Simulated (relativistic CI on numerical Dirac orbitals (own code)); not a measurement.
## Level scheme of Md²²⁺

Computed by Dirac-Coulomb-Breit CI, separate exchange-only KLI orbitals for each configuration, model QED (radiative potential, 1s self-energy scaled to tabulated hydrogen-like ionisation energies), unscaled Slater integrals (own radial code, finite nucleus).

Configurations in the expansion (outside the closed core [Kr] 4d10 4f14 5s2): 5p6 5d10 6s, 5p6 5d10 5f, 5p6 5d10 6p, 5p6 5d10 6d, 5p6 5d9 6s 5f, 5p6 5d10 6f, 5p6 5d9 6s2, 5p6 5d10 6g, 5p6 5d10 5g, 5p6 5d9 6s 5g, 5p6 5d10 7s, 5p5 5d10 6s 5f, 5p6 5d9 6s 6p, 5p6 5d10 7p, 5p6 5d10 7d, 5p6 5d9 6s 6d, 5p6 5d10 8s, 5p5 5d10 6s 5g. Double excitations out of closed p, d and f shells are left out; levels of such configurations are missing from the list, as are those of other unlisted configurations, and high levels can miss mixing partners.

The lowest level is 5p6 5d10 6s 2S_1/2, with 100 % of that term; Hund's rules for 5p6 5d10 6s give 2S with J = 1/2, in agreement.

```csv
No.,Configuration,Term,J,E (cm⁻¹),%,Next component (%),Lifetime (s)
1,5p6 5d10 6s,2S,1/2,0,100,,
2,5p6 5d10 5f,2F°,5/2,90005,100,,8.05e+04
3,5p6 5d10 5f,2F°,7/2,119455,100,,3.40e-03
4,5p6 5d10 6p,2P°,1/2,281761,99,1 5p6 5d9 6s 5f 2P°,8.70e-11
5,5p6 5d10 6p,2P°,3/2,589687,99,1 5p6 5d9 6s 5f 2P°,1.02e-11
6,5p6 5d10 6d,2D,3/2,1028401,100,,2.16e-12
7,5p6 5d10 6d,2D,5/2,1080985,99,1 5p6 5d9 6s2 2D,3.51e-12
8,5p6 5d9 6s2,2D,5/2,1154896,99,1 5p6 5d10 6d 2D,3.39e-10
9,5p6 5d9 6s 5f,4P°,1/2,1168549,92,6 2P°,9.48e-09
10,5p6 5d9 6s 5f,4P°,3/2,1182437,75,16 4D°,1.34e-09
11,5p6 5d9 6s 5f,2P°,1/2,1195552,76,22 4D°,2.83e-09
12,5p6 5d9 6s 5f,4D°,5/2,1205318,46,35 4P°,1.46e-06
13,5p6 5d9 6s 5f,4H°,11/2,1206417,58,38 2H°,3.48e-06
14,5p6 5d9 6s 5f,2H°,9/2,1209940,49,44 4H°,1.31e-07
15,5p6 5d9 6s 5f,2D°,3/2,1215885,29,25 4F°,1.95e-09
16,5p6 5d9 6s 5f,4F°,7/2,1220354,51,22 4D°,6.35e-06
17,5p6 5d9 6s 5f,4H°,13/2,1220753,100,,1.88e-02
18,5p6 5d9 6s 5f,4F°,5/2,1227632,38,24 2D°,1.38e-07
19,5p6 5d9 6s 5f,4G°,9/2,1228624,39,24 4F°,3.03e-07
20,5p6 5d9 6s 5f,2G°,7/2,1233031,45,18 4H°,9.76e-08
21,5p6 5d9 6s 5f,2D°,3/2,1238429,50,30 2P°,7.47e-09
22,5p6 5d9 6s 5f,2H°,11/2,1239258,85,15 4H°,1.12e-07
23,5p6 5d9 6s 5f,2D°,5/2,1239330,48,37 2F°,1.33e-07
24,5p6 5d9 6s 5f,4F°,9/2,1250773,55,38 2G°,3.72e-07
25,5p6 5d9 6s 5f,4G°,11/2,1258312,81,19 2H°,5.18e-07
26,5p6 5d9 6s 5f,2F°,7/2,1262034,54,25 2G°,9.25e-08
27,5p6 5d9 6s 5f,2F°,7/2,1269562,50,34 4D°,3.74e-07
28,5p6 5d9 6s 5f,2G°,9/2,1272769,63,20 2H°,1.11e-07
29,5p6 5d9 6s 5f,2F°,5/2,1274853,41,36 2D°,1.08e-07
30,5p6 5d9 6s 5f,4D°,1/2,1290686,73,21 2P°,6.04e-12
31,5p6 5d9 6s 5f,4D°,3/2,1296399,42,37 2D°,6.18e-12
32,5p6 5d9 6s2,2D,3/2,1299155,100,,4.63e-09
33,5p6 5d10 5g,2G,7/2,1300719,100,,1.07e-12
34,5p6 5d10 5g,2G,9/2,1301137,100,,1.12e-12
35,5p6 5d9 6s 5f,4H°,7/2,1343794,76,19 2G°,3.07e-07
36,5p6 5d9 6s 5f,2H°,9/2,1353025,42,38 4H°,8.07e-08
37,5p6 5d9 6s 5f,2D°,3/2,1356954,46,42 4F°,7.45e-08
38,5p6 5d9 6s 5f,2D°,5/2,1357301,49,26 4P°,6.80e-08
39,5p6 5d9 6s 5f,4D°,5/2,1371865,36,28 4F°,2.23e-07
40,5p6 5d9 6s 5f,2D°,3/2,1379438,33,31 2P°,2.94e-10
41,5p6 5d9 6s 5f,4G°,5/2,1382290,61,34 2F°,7.77e-08
42,5p6 5d9 6s 5f,2H°,11/2,1386658,58,27 4H°,7.62e-08
43,5p6 5d9 6s 5f,4G°,7/2,1387221,45,29 2G°,3.37e-08
44,5p6 5d9 6s 5f,2H°,9/2,1390676,62,15 4H°,9.95e-07
45,5p6 5d9 6s 6p,4P°,5/2,1397819,34,28 4D°,4.20e-09
```

Energies count from the lowest computed level; ° marks odd parity; lifetimes are radiative, by E1, M1, E2, M2, E3 decay to levels of this space only.

The mean weight of the leading LS term, summed over parents, in these 45 levels is 66 %, and that of the leading jj configuration (from the same eigenvectors) 90 %, so jj coupling describes them better and the LS labels are nominal.

At this charge transitions that keep the count of f electrons are usually good to a few per cent. Levels that differ in their count of f electrons can be misplaced by several ten thousand cm⁻¹, since the correlation energy of f electrons is missing or only estimated; rates across such gaps can be off by orders of magnitude.

LS names give the leading component of a level, which can be under half, so a name can repeat, a term be missing and a line seem to break the LS rules.

The run behind this took 2.9 s of wall time on one thread of Intel Xeon Platinum 8259CL (Skylake/Cascade Lake). The host was shared, so the time is rough.
